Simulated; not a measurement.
Question: Np58+, configuration [Ar] 3d10 4s2 4p5. All-electron calculation, non-relativistic Kohn-Sham, PBE, spin-polarised, spherical densities, point nucleus; open shells are filled with parallel spins first (spin-orbit coupling, left out, can overturn this in heavy ions); relativity is left out, which matters for an element this heavy. Program: a radial shooting solver on a logarithmic mesh with Libxc functionals. Some entries of the table are withheld. Estimate them.

orbital,occ.,eigenvalue (eV),<r^2> (bohr^2)
1s up,1,-106050.7,0.0003531
1s down,1,-106049.3,0.0003531
2s up,1,-21139.99,0.005399
2s down,1,-21139.30,0.005399
2p up,3,-20576.64,0.003962
2p down,3,-20575.49,0.003962
3s up,1,-7627.813,0.03126
3s down,1,-7626.713,0.03125
3p up,3,-7363.688,(1)
3p down,3,-7362.411,(2)
3d up,5,(3),(4)
3d down,5,(5),(6)
4s up,1,-3806.266,0.1143
4s down,1,-3800.888,0.1143
4p up,3,-3685.546,0.1112
4p down,2,-3680.202,0.1112

Answer: 
(1) 3p up <r^2> (bohr^2): 0.02839
(2) 3p down <r^2> (bohr^2): 0.02838
(3) 3d up eigenvalue (eV): -6882.176
(4) 3d up <r^2> (bohr^2): 0.02130
(5) 3d down eigenvalue (eV): -6881.009
(6) 3d down <r^2> (bohr^2): 0.02130

The calculation behind this took 0.14 s of wall time on one thread (processor not recorded).
